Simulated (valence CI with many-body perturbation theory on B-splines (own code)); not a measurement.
The numbers below are computed, except where a source is named.
Ladder of approximations for Th⁸⁴⁺

Method: configuration interaction combined with many-body perturbation theory (CI+MBPT): four valence electrons over a frozen Dirac-Fock core [He], radial functions for each j: 11 s, 11 p, 9 d, 7 f, 5 g, 2 h, 1 i, with the one-electron correlation potential Σ1 (screened to all orders), the two-electron term Σ2, the three-electron term Σ3, Breit, model QED; selected single and double excitations, second order for the rest (own B-spline code, finite nucleus).

The last digits are not significant, and no measured levels were compared; by estimate large intervals hold to a few tenths of a per cent, small ones and those within an open d or f shell to about a per cent. Among the levels kept, up to 310 cm⁻¹ of a level comes from second order outside the variational space, and about a tenth of that is noise between levels of different J, which matters for small intervals.

Each rung adds one term. CI alone is the Dirac-Coulomb CI over the frozen core; QED comes last and gives the full result, which names the levels. Energies are above (2s^2 2p1/2^2) J=0 on the same rung, in × 10³ cm⁻¹.

Levels are named by their leading jj configuration (3d3/2^4 stands for four electrons in 3d with j = 3/2), which in mixed levels can hold well under half, so a name can repeat and another be missing. Letters in brackets count levels of one name in rising energy.

```
                     Level  CI alone     Σ1     Σ2     Σ3    Breit      QED    Full
    (2s^2 2p1/2 2p3/2) J=1     29247  +3.31  -0.29  -0.51  -398.39   +20.12   28871
    (2s^2 2p1/2 2p3/2) J=2     29506  +3.32  -0.12  -0.77  -520.86   +20.14   29008
    (2s 2p1/2^2 2p3/2) J=2     32747  -0.68  -2.94  -1.07  -173.43  -277.45   32291
    (2s 2p1/2^2 2p3/2) J=1     33628  -0.68  -4.38  -1.99  -118.46  -278.17   33225
        (2s^2 2p3/2^2) J=2     59020  +6.60  -0.15  -1.22  -818.64   +36.35   58243
        (2s^2 2p3/2^2) J=0     59566  +6.61  +0.63  -1.68  -682.38   +36.06   58925
(2s 2p1/2 2p3/2^2) J=2 [a]     61677  +2.63  -1.81  -1.17  -525.81  -258.12   60892
    (2s 2p1/2 2p3/2^2) J=3     62250  +2.63  -2.14  -1.52  -723.65  -258.18   61267
    (2s 2p1/2 2p3/2^2) J=0     62696  +2.64  -1.29  -1.75  -415.49  -258.66   62021
(2s 2p1/2 2p3/2^2) J=1 [a]     63024  +2.63  -4.33  -2.26  -504.14  -259.09   62257
(2s 2p1/2 2p3/2^2) J=2 [b]     63182  +2.63  -3.78  -2.32  -618.60  -259.03   62301
(2s 2p1/2 2p3/2^2) J=1 [b]     63115  +2.64  -2.60  -2.07  -498.67  -258.81   62355
     (2p1/2^2 2p3/2^2) J=2     66740  -1.31  -7.16  -2.71  -260.53  -552.59   65916
     (2p1/2^2 2p3/2^2) J=0     67300  -1.31  -6.54  -2.74  -122.60  -552.78   66614
          (2s 2p3/2^3) J=2     92036  +5.97  -1.55  -1.95  -894.83  -239.10   90905
          (2s 2p3/2^3) J=1     92913  +5.97  -3.03  -2.50  -842.94  -239.82   91830
       (2p1/2 2p3/2^3) J=1     96134  +1.95  -5.56  -2.66  -567.12  -538.31   95023
       (2p1/2 2p3/2^3) J=2     96392  +1.95  -5.22  -2.66  -688.74  -538.29   95159
             (2p3/2^4) J=0    126157  +5.30  -3.79  -2.67  -890.56  -519.95  124746
       (2s^2 2p1/2 3s) J=0    135668  +5.32  +0.67  -1.84  -562.25   +62.14  135172
       (2s^2 2p1/2 3s) J=1    135721  +5.33  +0.34  -1.84  -586.71   +62.94  135201
    (2s^2 2p1/2 3p1/2) J=1    136679  +4.42  +0.23  -1.84  -508.99   -24.86  136148
    (2s^2 2p1/2 3p1/2) J=0    137196  +4.41  -0.43  -1.84  -457.49   -26.12  136715
       (2s 2p1/2^2 3s) J=1    138854  +1.31  -2.02  -2.11  -254.85  -235.92  138360
       (2s 2p1/2^2 3s) J=0    139258  +1.33  -1.46  -2.12  -229.40  -236.14  138790
    (2s 2p1/2^2 3p1/2) J=1    139938  +0.41  -2.49  -2.12  -176.72  -323.47  139434
    (2s 2p1/2^2 3p1/2) J=0    139912  +0.41  -2.25  -2.11  -133.03  -322.99  139452
    (2s^2 2p1/2 3p3/2) J=2    145558  +5.20  -0.16  -1.84  -618.17   -17.45  144925
    (2s^2 2p1/2 3p3/2) J=1    145534  +5.20  -0.11  -1.84  -583.72   -17.63  144936
    (2s^2 2p1/2 3d3/2) J=2    146236  +5.55  +0.34  -1.79  -617.26   -32.14  145591
    (2s^2 2p1/2 3d3/2) J=1    146488  +5.54  +0.39  -1.79  -636.55   -32.62  145823
```

The middle columns are the shifts that each term adds.

Question: How does the ionisation energy move along the ladder, and which term matters most?

Answer: CI alone 29500, + Σ1 29501, + Σ2 29501, + Σ3 29500, + Breit 29418, + QED 29414 eV. The largest step is Breit, -82 eV. NIST lists 29410 ± 200 eV (theoretical).

Run time: the run behind this took 2.7 min of wall time on one thread of AMD EPYC 9R45 (Zen 5). The host was shared with other jobs, which can slow a run.
